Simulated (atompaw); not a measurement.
## Logarithmic derivatives: Os (Z = 76), PAW (atompaw)

atompaw 4.2.0.5 input, output lines left out:

```
Os 76
GGA-PBE scalarrelativistic loggrid 2001 logderivrange -2 5 176
6 6 5 4 0 0
6 1 0
5 2 6
0 0 0
c
c
c
c
c
v
c
c
c
c
v
c
c
v
c
2
3.00 2.50 2.35 2.40
y
2.85
n
y
1.65
n
y
1.55
n
custom polynom2 7 10 vanderbiltortho gaussian
3 0 troulliermartins
3.00
3.00
3.00
3.00
1.40
3.00
```

The phase is arctan(r·u′/u) with u = r·R(r), unwrapped; energies in Ry, scanned from -2 to 5 Ry. A pole is an energy at which the radial function vanishes at the test radius. The pseudo phase is shifted by a multiple of π to meet the all-electron one at the reference energy, and phase errors are pseudo minus all-electron; the curves can meet again beyond the range given. Levels narrower than the energy grid can be missing from the lists of poles.

```csv
channel,radius (bohr),reference energy (Ry),"poles, all-electron","poles, pseudo",unbroken range about the reference energy with phases within 0.05 rad,phase error 1 Ry above the reference energy (rad)
s,3.01,-0.45,0.76,"0.52, 0.95",below 0.5,-0.061
p,3.01,-0.09,2.05,"2.04, 2.56",below 2.4,-0.001
d,3.01,-0.46,"-0.23, 4.33","-0.23, 4.00",the whole range,-0.004
```

Phases in the s channel:

```json
{"E (Ry)": "-2.00", "all-electron": "1.255", "pseudo": "1.247"}
{"E (Ry)": "-1.52", "all-electron": "1.154", "pseudo": "1.145"}
{"E (Ry)": "-1.04", "all-electron": "0.884", "pseudo": "0.872"}
{"E (Ry)": "-0.56", "all-electron": "-0.308", "pseudo": "-0.310"}
{"E (Ry)": "-0.08", "all-electron": "-1.264", "pseudo": "-1.271"}
{"E (Ry)": "0.40", "all-electron": "-1.490", "pseudo": "-1.519"}
{"E (Ry)": "0.88", "all-electron": "-1.591", "pseudo": "-4.688"}
{"E (Ry)": "1.36", "all-electron": "-1.660", "pseudo": "-4.791"}
{"E (Ry)": "1.84", "all-electron": "-1.725", "pseudo": "-4.862"}
{"E (Ry)": "2.32", "all-electron": "-1.806", "pseudo": "-4.947"}
{"E (Ry)": "2.80", "all-electron": "-1.945", "pseudo": "-5.087"}
{"E (Ry)": "3.28", "all-electron": "-2.299", "pseudo": "-5.438"}
{"E (Ry)": "3.76", "all-electron": "-3.431", "pseudo": "-6.565"}
{"E (Ry)": "4.24", "all-electron": "-4.219", "pseudo": "-7.367"}
{"E (Ry)": "4.72", "all-electron": "-4.450", "pseudo": "-7.604"}
```

Timing: the atompaw run behind this took 17 s of wall time on one thread (processor not recorded).
